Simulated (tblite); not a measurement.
Parent: `[CH2:1]=[CH:2][C@H:3]([O:4][CH2:5][F:6])[CH:7]([F:8])[F:9]` with C1–C2–C3–O4 -133°, C2–C3–O4–C5 69°, C3–O4–C5–F6 -73°, C2–C3–C7–F8 -79°, C5H7F3O.

The geometries are computed with GFN2-xTB (gas phase). One conformer each, not checked by frequencies here.

```json
{"coordinate of the parent": "C1=C2", "value": "1.318 Å"}
{"coordinate of the parent": "C2–C3", "value": "1.503 Å"}
{"coordinate of the parent": "C3–O4", "value": "1.427 Å"}
{"coordinate of the parent": "O4–C5", "value": "1.367 Å"}
{"coordinate of the parent": "C5–F6", "value": "1.374 Å"}
{"coordinate of the parent": "C3–C7", "value": "1.538 Å"}
{"coordinate of the parent": "C7–F8", "value": "1.354 Å"}
{"coordinate of the parent": "C7–F9", "value": "1.347 Å"}
{"coordinate of the parent": "C1–C2–C3", "value": "123.3°"}
{"coordinate of the parent": "C2–C3–O4", "value": "113.2°"}
{"coordinate of the parent": "C2–C3–C7", "value": "111.0°"}
{"coordinate of the parent": "O4–C3–C7", "value": "105.5°"}
{"coordinate of the parent": "C3–O4–C5", "value": "115.3°"}
{"coordinate of the parent": "O4–C5–F6", "value": "112.1°"}
{"coordinate of the parent": "C3–C7–F8", "value": "109.9°"}
{"coordinate of the parent": "C3–C7–F9", "value": "112.2°"}
{"coordinate of the parent": "F8–C7–F9", "value": "106.4°"}
```

Problem. How does the shared frame change in `[CH2:1]=[CH:2][C@@H:3]([O:4][CH2:5][F:6])[C@H:7]([F:8])[Cl:9]` with C1–C2–C3–O4 126°, C2–C3–O4–C5 -145°, C3–O4–C5–F6 69°, C2–C3–C7–F8 174°, C5H7ClF2O? Atoms pair as C1 = C1, C2 = C2, C3 = C3, O4 = O4, C5 = C5, F6 = F6, C7 = C7, F9 = F8 (parent first).

Solution. 
```csv
parent,relative,value in the relative,change
C1=C2,C1=C2,1.318 Å,0.000
C2–C3,C2–C3,1.502 Å,-0.001
C3–O4,C3–O4,1.429 Å,+0.002
O4–C5,O4–C5,1.370 Å,+0.003
C5–F6,C5–F6,1.376 Å,+0.002
C3–C7,C3–C7,1.537 Å,-0.001
C7–F9,C7–F8,1.362 Å,+0.015
C1–C2–C3,C1–C2–C3,123.6°,+0.3
C2–C3–O4,C2–C3–O4,108.0°,-5.2
C2–C3–C7,C2–C3–C7,110.2°,-0.8
O4–C3–C7,O4–C3–C7,108.4°,+2.9
C3–O4–C5,C3–O4–C5,116.0°,+0.7
O4–C5–F6,O4–C5–F6,110.8°,-1.3
C3–C7–F9,C3–C7–F8,110.4°,-1.8
```

Of the parent's bonds, C7–F9 changes most (+0.015 Å). Bonds of the relative outside the shared frame: C7–Cl9 1.776 Å. Point group C1 → C1.

Problem. How does the shared frame change in `[CH2:1]=[C:2]([CH3:3])[C@H:4]([O:5][CH2:6][F:7])[CH:8]([F:9])[F:10]` with C1–C2–C4–O5 -122°, C2–C4–O5–C6 71°, C4–O5–C6–F7 69°, C2–C4–C8–F9 -161°, C6H9F3O? Atoms pair as C1 = C1, C2 = C2, C3 = C4, O4 = O5, C5 = C6, F6 = F7, C7 = C8, F8 = F10, F9 = F9 (parent first).

Solution. 
| parent | relative | value in the relative | change |
| --- | --- | --- | --- |
| C1=C2 | C1=C2 | 1.323 Å | +0.005 |
| C2–C3 | C2–C4 | 1.514 Å | +0.011 |
| C3–O4 | C4–O5 | 1.432 Å | +0.005 |
| O4–C5 | O5–C6 | 1.369 Å | +0.002 |
| C5–F6 | C6–F7 | 1.374 Å | 0.000 |
| C3–C7 | C4–C8 | 1.534 Å | -0.004 |
| C7–F8 | C8–F10 | 1.354 Å | 0.000 |
| C7–F9 | C8–F9 | 1.349 Å | +0.002 |
| C1–C2–C3 | C1–C2–C4 | 120.9° | -2.4 |
| C2–C3–O4 | C2–C4–O5 | 111.7° | -1.5 |
| C2–C3–C7 | C2–C4–C8 | 111.1° | +0.1 |
| O4–C3–C7 | O5–C4–C8 | 105.2° | -0.3 |
| C3–O4–C5 | C4–O5–C6 | 114.4° | -0.9 |
| O4–C5–F6 | O5–C6–F7 | 111.3° | -0.8 |
| C3–C7–F8 | C4–C8–F10 | 110.8° | +0.9 |
| C3–C7–F9 | C4–C8–F9 | 111.0° | -1.2 |
| F8–C7–F9 | F10–C8–F9 | 106.2° | -0.2 |

Of the parent's bonds, C2–C3 changes most (+0.011 Å). Bonds of the relative outside the shared frame: C2–C3 1.497 Å. Point group C1 → C1.

Problem. How does the shared frame change in `[CH2:1]=[CH:2][C:3]([O:4][CH2:5][F:6])=[C:7]([F:8])[F:9]` with C1–C2–C3–O4 1°, C2–C3–O4–C5 -172°, C3–O4–C5–F6 65°, C5H5F3O? Atoms pair as C1 = C1, C2 = C2, C3 = C3, O4 = O4, C5 = C5, F6 = F6, C7 = C7, F8 = F8, F9 = F9 (parent first).

Solution. 
| parent | relative | value in the relative | change |
| --- | --- | --- | --- |
| C1=C2 | C1=C2 | 1.327 Å | +0.009 |
| C2–C3 | C2–C3 | 1.461 Å | -0.042 |
| C3–O4 | C3–O4 | 1.374 Å | -0.053 |
| O4–C5 | O4–C5 | 1.377 Å | +0.010 |
| C5–F6 | C5–F6 | 1.368 Å | -0.006 |
| C3–C7 | C3=C7 | 1.338 Å | -0.200 |
| C7–F8 | C7–F8 | 1.334 Å | -0.020 |
| C7–F9 | C7–F9 | 1.333 Å | -0.014 |
| C1–C2–C3 | C1–C2–C3 | 123.4° | +0.1 |
| C2–C3–O4 | C2–C3–O4 | 114.2° | +1.0 |
| C2–C3–C7 | C2–C3–C7 | 119.6° | +8.6 |
| O4–C3–C7 | O4–C3–C7 | 126.2° | +20.7 |
| C3–O4–C5 | C3–O4–C5 | 120.5° | +5.2 |
| O4–C5–F6 | O4–C5–F6 | 110.9° | -1.2 |
| C3–C7–F8 | C3–C7–F8 | 122.4° | +12.5 |
| C3–C7–F9 | C3–C7–F9 | 128.4° | +16.2 |
| F8–C7–F9 | F8–C7–F9 | 109.1° | +2.7 |

Of the parent's bonds, C3–C7 changes most (-0.200 Å). Point group C1 → C1.

Time and hardware: 4 timed runs behind this (GFN2-xTB geometry optimisation; inputs of 14 to 19 atoms) needed 1.2 to 2.2 s of wall time each, on one thread of Arm Neoverse N1 or Intel Xeon 6975P-C. The hosts were shared, so the times are rough.
